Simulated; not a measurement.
Gas-phase electronic energies from the program, PBE0-D4/def2-TZVP geometries. CCSD(T)/CBS adds triple-zeta CCSD(T) − MP2 to the extrapolated MP2 energy (def2 sets, frozen cores). This one scheme is used for every species. Functionals use def2-TZVPP. B3LYP here is the variant with VWN-RPA as its local correlation; programs differ in this. One conformer a species, not always the lowest.

`FC1([SiH3])O[SiH2]1` + `C=O` → `O=CC1([SiH3])O[SiH2]1` + H–F  (formal exchange of groups at a C–F bond)

(1) Is it downhill or uphill in electronic energy at CCSD(T)/CBS, and by how much? (Estimate.)

(2) What do these levels give: PBE-D4, r2SCAN-D4, ωB97X-V, B2PLYP, PBE, r2SCAN, B3LYP, HF/def2-TZVPP, SCS-MP2/def2-TZVPP, MP2/def2-QZVPP, HF/CBS(def2), MP2/CBS(def2)? (Estimate.)

Largest T1 diagnostic among the species: 0.016.

Results:

(1) The calculation gave: Downhill: ΔE = -23.4 kcal/mol.

(2) The program gave: PBE-D4 -20.9, r2SCAN-D4 -21.5, ωB97X-V -19.8, B2PLYP -20.6, PBE -19.3, r2SCAN -21.0, B3LYP -17.8, HF/def2-TZVPP -18.1, SCS-MP2/def2-TZVPP -23.1, MP2/def2-QZVPP -26.6, HF/CBS(def2) -18.1, MP2/CBS(def2) -26.9 kcal/mol.

The D4 term adds −2.5 kcal/mol with B3LYP and −1.4 kcal/mol with PBE0; it sums over pairs of atoms, weighted by their polarisabilities, and B3LYP, whose exchange is more repulsive, gets the larger term. From PBE to PBE0 (25 % exact exchange), in def2-TZVPP and without D4, ΔE moves by −1.8 kcal/mol. In def2-TZVPP, CCSD(T) changes the Hartree–Fock value by −4.5 kcal/mol (the triples alone add −0.7 kcal/mol) and MP2 changes it by −8.0 kcal/mol.

Wall times of runs on species here (2 to 12 atoms): PBE0-D4/def2-TZVPP single point (4 runs), 0.15 to 5.5 s each on 2 to 4 threads; CCSD(T)/def2-QZVPP single point (2 runs), 0.75 to 7 s each on 2 threads; wB97X-V/def2-TZVPP single point (4 runs), 0.4 to 14 s each on 2 to 4 threads; CCSD(T)/def2-TZVPP single point (4 runs), 0.25 s to 7.3 min each on 2 to 4 threads. The processor was Arm Neoverse V1 (where recorded). Some hosts were shared with other jobs. The program was a development build.
